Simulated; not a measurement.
Values are calculated unless marked as measured or tabulated.
Question: These are the eigenvalues of the occupied orbitals of an atom or ion with whole-number occupations (hartree). Code: a radial shooting solver on a logarithmic mesh with Libxc functionals. Model: Dirac Kohn-Sham, LDA (Slater exchange, Perdew-Wang correlation), spin-unpolarised, spherical densities, point nucleus.

orbital  eigenvalue
1s1/2     -4974.452
2s1/2     -952.1939
2p1/2     -919.7717
2p3/2     -726.1815
3s1/2     -245.2341
3p1/2     -230.5466
3p3/2     -185.1997
3d3/2     -162.6222
3d5/2     -153.7839
4s1/2     -64.83263
4p1/2     -58.11017
4p3/2     -45.90469
4d3/2     -35.42086
4d5/2     -33.23377
4f5/2     -19.40702
4f7/2     -18.80751
5s1/2     -14.95090
5p1/2     -12.21715
5p3/2      -9.09614
5d3/2      -5.13509
5d5/2      -4.67277
6s1/2      -2.30899
6p1/2      -1.50837
6p3/2      -1.03087
5f5/2      -0.42257
5f7/2      -0.36329
7s1/2      -0.35499

Which element is it, and in what charge state? The configuration may be excited. Open shells, if any, fill j = l - 1/2 first.

Answer: Z = 98, californium, charge +1: Cf+ in [Rn] 5f10 7s1. The list shows which subshells hold electrons but not how many an open one holds; the 1s level, -4974.5 hartree, gives Z - s = 99.7 by -(Z - s)^2/2, which with screening and relativity narrows Z to a few neighbours, and the depths of the outer levels then fix element, charge and occupations together.

Time and hardware: the run behind this took 0.31 s of wall time on one thread of Arm Neoverse N1. The host was shared with other jobs.
